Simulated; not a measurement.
Z-matrix (Å, degrees):
```
C
C 1 1.520
H 1 1.098 2 110.9
H 1 1.095 2 111.7 3 -119.0
H 1 1.093 2 112.4 3 120.1
In 2 2.180 1 110.9 3 -178.2
C 2 1.523 1 111.7 3 56.7
H 2 1.096 1 108.9 3 -63.0
O 6 2.017 2 112.4 1 -2.6
C 6 2.170 2 143.1 1 177.7
H 7 1.093 2 112.5 1 -177.0
H 7 1.095 2 111.8 1 61.9
H 7 1.098 2 110.8 1 -56.9
H 9 0.959 6 114.4 2 1.3
C 10 1.523 6 109.4 2 -113.7
C 10 1.523 6 109.4 2 124.2
H 10 1.094 6 108.1 2 5.1
H 15 1.094 10 111.5 6 -58.4
H 15 1.094 10 112.6 6 62.8
H 15 1.098 10 110.5 6 -177.5
H 16 1.094 10 112.5 6 -63.7
H 16 1.098 10 110.5 6 176.6
H 16 1.093 10 111.4 6 57.3
```

Total charge 0; spin multiplicity 1. In: def2 effective core potential.

(1) List the r2SCAN/def2-TZVPP orbital energies in eV (the Gaussian-basis code of the program). (Best estimate.)

Results:

(1) The program gave: Occupied: -514.31, -273.19, -273.06, -272.95, -272.89, -272.74, -272.68, -124.72, -81.48, -81.15, -81.10, -24.20, -20.53, -20.31, -18.72, -18.65, -18.62, -18.48, -18.35, -17.80, -17.60, -14.71, -14.49, -11.61, -11.46, -11.26, -11.00, -10.36, -10.22, -10.03, -9.70, -9.48, -8.63, -8.55, -8.44, -8.31, -8.04, -6.44, -6.28, -5.60. Lowest empty: -1.25, -0.84, 0.26, 1.10, 1.51, 1.85, 2.39, 2.61.
